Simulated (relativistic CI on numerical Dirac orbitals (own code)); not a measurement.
What each ingredient does to the levels of Rf³⁶⁺

Base calculation: Dirac-Coulomb-Breit CI, orbitals from a KLI potential per configuration, model QED, unscaled Slater integrals.

Configurations in the expansion (outside the closed core [Kr] 4d10 4f14): 5s2 5p6, 5s2 5p5 5d, 5s2 5p5 5f, 5s 5p6 5d, 5s2 5p5 5g, 5s 5p6 5f, 5s2 5p5 6s, 5s 5p6 5g, 5p6 5d2, 5p5 5d3, 5p5 5d2 5f, 5p5 5d2 5g, 5p5 5d2 6s. Double excitations out of closed p, d and f shells are left out; levels of such configurations are missing from the list, as are those of other unlisted configurations, and high levels can miss mixing partners.

The lowest level and the first level of each name with at least 55 % of one term (blank where a level has no safe partner in the second run):

```tsv
Level	Base (cm⁻¹)	Shift (cm⁻¹)
5s2 5p6 1S_0	0	0
5s2 5p5 5d 3P°_0	1086671	+2812
5s2 5p5 5d 3P°_1	1120832	+3124
5s2 5p5 5d 3F°_3	1135370	+3173
5s2 5p5 5d 3F°_4	1325100	+6595
5s2 5p5 5d 3D°_3	1375103	+6384
5s2 5p5 5d 3F°_2	2370376	+15993
5s2 5p5 5f 3D_1	2756424	+8979
5s2 5p5 5f 3D_2	2792040	+9478
5s2 5p5 5f 3G_4	2807868	+9474
5s2 5p5 5f 3F_3	2824163	+9333
5s2 5p5 5f 3G_5	2845890	+11164
5s2 5p5 5f 3F_4	2888444	+10957
5s2 5p5 5f 1D_2	2912387	+10539
```

At this charge energies of transitions that change n are usually good to better than 1 %, and those within a shell (Δn = 0) to a few per cent.

One thing was changed in a second run, which moved the levels as shown. Which?
A. configuration mixing switched off
B. Breit term removed
C. QED terms removed

B. Breit term removed. The Breit term mainly narrows fine-structure intervals, so removing it widens them.

LS names give the leading component of a level, which can be under half, so a name can repeat, a term be missing and a line seem to break the LS rules.

Timing: of two timed runs behind this, the shorter took 1.6 s of wall time and the longer 2.1 s, on one thread of Arm Neoverse N1. The hosts were shared, so the times are rough.
